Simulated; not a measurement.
Values are calculated unless marked as measured or tabulated.
All-electron atom: N+ in [He] 2s2 2p1.75 3p0.25 (fractional occupations, a model configuration).

Code: a radial shooting solver on a logarithmic mesh with Libxc functionals. Model: scalar-relativistic Kohn-Sham, BLYP, spin-polarised, spherical densities, point nucleus; open shells are filled with parallel spins first.

Energy parts (hartree):
total: -53.91396
kinetic: 53.85499
electron-nucleus: -123.26598
Hartree: 21.72884
exchange-correlation: -6.23182

Orbitals (lengths in bohr, moments of r in powers of bohr; r(90%) holds 90 % of the orbital's charge):
1s up: occ. 1; eigenvalue (hartree) -14.91323; r(90%) 0.412
1s down: occ. 1; eigenvalue (hartree) -14.87179; r(90%) 0.411
2s up: occ. 1; eigenvalue (hartree) -1.32006; r(90%) 1.92
2s down: occ. 1; eigenvalue (hartree) -1.19941; r(90%) 1.98
2p up: occ. 1.75; eigenvalue (hartree) -0.89157; r(90%) 2.04
2p down: occ. 0; eigenvalue (hartree) -0.77336; r(90%) 2.18
3s up: occ. 0; eigenvalue (hartree) -0.25471; r(90%) 6.19
3p up: occ. 0.25; eigenvalue (hartree) -0.18333; r(90%) 7.36
3d up: occ. 0; eigenvalue (hartree) -0.10937; r(90%) 9.49

The highest occupied level is 3p up at -4.989 eV. The configuration is held as typed, so some empty levels lie below it. Spin moment in Bohr magnetons: 2.

The calculation behind this took 0.1 s (wall time) on one thread (processor not recorded).
